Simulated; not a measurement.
Input:
A basis named .json is the Basis Set Exchange file of that set.

Input:
```yaml
crystal:
  periodic: [false, false, false]
  atoms:
    - {symbol: C, position_ang: [-3.63379173, -0.35150734, -0.24817169]}
    - {symbol: C, position_ang: [-2.35590937, -0.74962053, 0.48416102]}
    - {symbol: C, position_ang: [-1.09124125, -0.30357243, -0.24552646]}
    - {symbol: C, position_ang: [0.18406830, -0.70655297, 0.48567675]}
    - {symbol: C, position_ang: [1.47464816, -0.33173346, -0.22012495]}
    - {symbol: C, position_ang: [2.69524979, -0.77936500, 0.43710291]}
    - {symbol: Cl, position_ang: [1.58435730, 1.56264592, -0.32642944]}
    - {symbol: H, position_ang: [-3.66991322, -0.79675392, -1.24537088]}
    - {symbol: H, position_ang: [-3.69470626, 0.73253762, -0.36890270]}
    - {symbol: H, position_ang: [-4.52305213, -0.67727926, 0.29426544]}
    - {symbol: H, position_ang: [-2.33440894, -1.83602163, 0.62010986]}
    - {symbol: H, position_ang: [-2.36040937, -0.31711545, 1.48992925]}
    - {symbol: H, position_ang: [-1.10751330, 0.78065899, -0.37579583]}
    - {symbol: H, position_ang: [-1.08225086, -0.73565171, -1.25261070]}
    - {symbol: H, position_ang: [0.20177514, -1.79569277, 0.60846358]}
    - {symbol: H, position_ang: [0.19671969, -0.27907672, 1.49216249]}
    - {symbol: H, position_ang: [1.44989577, -0.60344866, -1.27338739]}
    - {symbol: H, position_ang: [2.72932838, -0.85830149, 1.51540958]}
    - {symbol: H, position_ang: [3.62231767, -0.84472529, -0.11367795]}
basis:
  gaussian:
    orbitals: cc-pV_T+d_Z.json
hamiltonian:
  xc: pbe
magnetization: {spin_polarized: true, initial_magnetization: 1}
correlation: {method: rpa, electrons: outside_noble_gas}
```

### Question
Predict the final energy.

### Answer
-695.73526 Eh (RPA@PBE/cc-pV(T+d)Z). The basis has 387 functions.

It need not be the lowest isomer of its formula.
